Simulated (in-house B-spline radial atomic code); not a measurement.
Fr⁺. Computed with a B-spline radial atomic code. Model: non-relativistic spherical atom: semilocal Troullier-Martins pseudo-atom, one channel per l, against all electrons, high spin, G0W0 and RPA with empty states to l = 8, local potential for every l without a channel, a model core (radius 0 = none) keeps its share of the functional.

The core holds an angular momentum without a channel of its own, so the local potential lets valence electrons into it.

Without relativity these are model numbers for so heavy an element.

What the tables leave out is listed at the end.

The pseudopotential gives back the lowest level of each angular momentum of its own functional in the configuration it was made in; a second state of the same l is only approximately right. Exact exchange, RPA and GW see the smooth pseudo-orbitals and miss the exchange with the core, for which the functional's share stands in. The column with an uncorrelated core keeps all orbitals and exact exchange, and so separates missing core correlation from pseudisation. Only the three outermost levels and the lowest empty one were computed. RPA here is direct RPA, with no exchange kernel, and its energies carry an (l + 1/2)⁻⁴ tail. A hybrid on a potential with a model core restores only its own semilocal share of the core's exchange.

Command:
```bash
python run_psgw.py task.json out
```
Settings (lengths in bohr, energies in hartree):
```
Z                      87
electrons              86
configuration          [Xe] 4f14 5d10 6s2 6p6
generated_in           [Rn] 7s1
functional             lda,vwn
core_shells            12
radius_factor          1.3
core_correction        False
```

Time taken, with all properties: 19 s on 1 thread of Intel(R) Xeon(R) 6975P-C (Granite Rapids), with other jobs on the host.

Given: made with LDA VWN5; model core radius 0 bohr; local radius 1.389 bohr; mean-field start LDA VWN5.

Valence shells of the generating configuration: 5d, 6s, 6p, 7s.

Channel: s 2.307, p 2.602, d 1.175 (radii in bohr).

Computed: largest level miss in the spin-unpolarised generating configuration 0.042 eV; valence RPA correlation energy all-electron orbitals -1.0344 hartree; valence RPA correlation energy pseudo -1.3223 hartree; pseudo-atom RPA polarisability 18.77 bohr³.

```
     level  occupied  mean-field all-electron (eV)  mean-field pseudo minus all (eV)  G0W0 all-electron (eV)  G0W0 uncorrelated core minus all (eV)  G0W0 pseudo minus all (eV)  exchange self-energy all-electron (eV)  exchange self-energy pseudo (eV)
        6p         1                       -17.495                            -0.063                 -21.852                                  0.065                      -0.862                                 -19.809                           -18.598
7s (empty)         0                        -5.191                            -0.116                 -3.4665                                  0.021                      -0.219                                 -1.5495                            -1.417
```

Question: What is the all-electron RPA polarisability, core included?

Answer: 18.894 bohr³.

Given: mean-field start PBE0.

Computed: valence RPA correlation energy all-electron orbitals -0.97888 hartree; valence RPA correlation energy pseudo -1.264 hartree; pseudo-atom RPA polarisability 16.443 bohr³.

```
     level  occupied  mean-field all-electron (eV)  mean-field pseudo minus all (eV)  G0W0 all-electron (eV)  G0W0 uncorrelated core minus all (eV)  G0W0 pseudo minus all (eV)  exchange self-energy all-electron (eV)  exchange self-energy pseudo (eV)
        6p         1                       -18.682                            -0.247                  -22.03                                  0.066                      -0.702                                 -19.696                           -18.886
7s (empty)         0                       -4.6163                            -0.085                 -3.5542                                  0.017                      -0.132                                 -1.2347                           -1.1285
```

Question: What is the all-electron RPA polarisability, core included?

Answer: 17.185 bohr³.

Given: mean-field start Hartree-Fock.

Computed: valence RPA correlation energy all-electron orbitals -0.84916 hartree; valence RPA correlation energy pseudo -1.1182 hartree; pseudo-atom RPA polarisability 12.196 bohr³.

| level | occupied | mean-field all-electron (eV) | mean-field pseudo minus all (eV) | G0W0 all-electron (eV) | G0W0 uncorrelated core minus all (eV) | G0W0 pseudo minus all (eV) | exchange self-energy all-electron (eV) | exchange self-energy pseudo (eV) |
| --- | --- | --- | --- | --- | --- | --- | --- | --- |
| 6p | 1 | -21.613 | -0.947 | -22.411 | 0.067 | -0.262 | -19.427 | -19.625 |
| 6s | 1 | -35.176 | -0.668 | -33.633 | 0.111 | -0.552 | -25.392 | -24.484 |
| 7s (empty) | 0 | -3.19 | -0.05 | -3.5326 | 0.008 | -0.023 | -0.58554 | -0.5118 |

Question: What is the all-electron RPA polarisability, core included?

Answer: 14.135 bohr³.

Among the listed levels the largest G0W0 shift of the pseudo-atom is -0.86 eV, for 6p on the LDA VWN5 start, while leaving the core uncorrelated moves that level by +0.07 eV. So pseudisation and the lost core exchange, not the missing core correlation, make the error. Not in the tables (levels of low weight, unsolved or above zero; the highest and the empty levels are kept at any weight): on LDA the G0W0 levels 6s (pseudo minus all -0.44 eV, weights 0.32 and 0.34), 5d (pseudo minus all +3.51 eV, weights 0.05 and 0.69); on PBE0 the G0W0 levels 6s (pseudo minus all -0.76 eV, weights 0.60 and 0.64), 5d (pseudo minus all +4.13 eV, weights 0.54 and 0.54); on Hartree-Fock the G0W0 levels 5d (pseudo minus all +6.44 eV, weights 0.68 and 0.70).
